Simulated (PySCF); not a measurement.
## A survey of ¹⁹F NMR shifts

Isolated molecule, one conformer, relativity neglected, one averaged value for each set of equivalent atoms. PBE0/pcSseg-1 with gauge-including orbitals; GFN2-xTB structure; PySCF 2.14.

Shieldings were converted by a linear fit to measured shifts: ¹⁹F (scatter 6.0 ppm rms, 7.0 ppm with the 5 outliers that the fit left out vs CFCl3, solution or neat liquid, with a term for F on sp3 carbon). A few per cent of atoms miss by over 2 rms, more outside the fitted compound classes.

Question: Give the ¹⁹F shifts of `C=CC(=C)[C@H](C)CCF`, `C#C[C@@H](C(=O)NC)C(F)F`, `CCCn1ncc(F)n1`, `FC12CCC(CC1)CC2`, `CC[C@@H](F)C=O`.

Answer: 
```json
{"compound": "C=CC(=C)[C@H](C)CCF", "environment": "fluorine on an sp3 carbon", "δ (ppm)": "-219.9"}
{"compound": "[CH:1]#[C:2][C@@H:3]([C:4](=[O:5])[NH:6][CH3:7])[CH:8]([F:9])[F:10]", "environment": "F10: fluorine of a CF2 group", "δ (ppm)": "-113.2"}
{"compound": "[CH:1]#[C:2][C@@H:3]([C:4](=[O:5])[NH:6][CH3:7])[CH:8]([F:9])[F:10]", "environment": "F9: fluorine of a CF2 group", "δ (ppm)": "-120.0"}
{"compound": "CCCn1ncc(F)n1", "environment": "aryl fluorine", "δ (ppm)": "-147.1"}
{"compound": "FC12CCC(CC1)CC2", "environment": "fluorine on an sp3 carbon", "δ (ppm)": "-162.5"}
{"compound": "CC[C@@H](F)C=O", "environment": "fluorine on an sp3 carbon", "δ (ppm)": "-204.1"}
```

Question: Order these by ¹⁹F shift, lowest first.
A. C[C@H]1CCC/C(=C/F)C1
B. FC(F)(F)C1=CP1c1ccco1
C. C=C=C[C@@H](CF)CCC
D. F[C@H]1[C@@H]2CCC[C@H]1CC2
E. F[C@@]12CCC[C@@H](CC1)C2
F. CC(=O)CCF

Answer: C (-234.8 ppm, fluorine on an sp3 carbon), F (-214.0 ppm, fluorine on an sp3 carbon), D (-174.5 ppm, fluorine on an sp3 carbon), E (-155.4 ppm, fluorine on an sp3 carbon), A (-135.2 ppm, vinylic fluorine), B (-59.6 ppm, fluorine of a CF3 group).

Time and hardware: 11 timed runs behind this (PBE0/pcSseg-1 NMR shielding; inputs of 13 to 22 atoms) needed 15 s to 2.6 min of wall time each (median 45 s), on one thread of various Arm Neoverse and Intel Xeon processors (where recorded). Some hosts were shared with other jobs, which can slow a run.
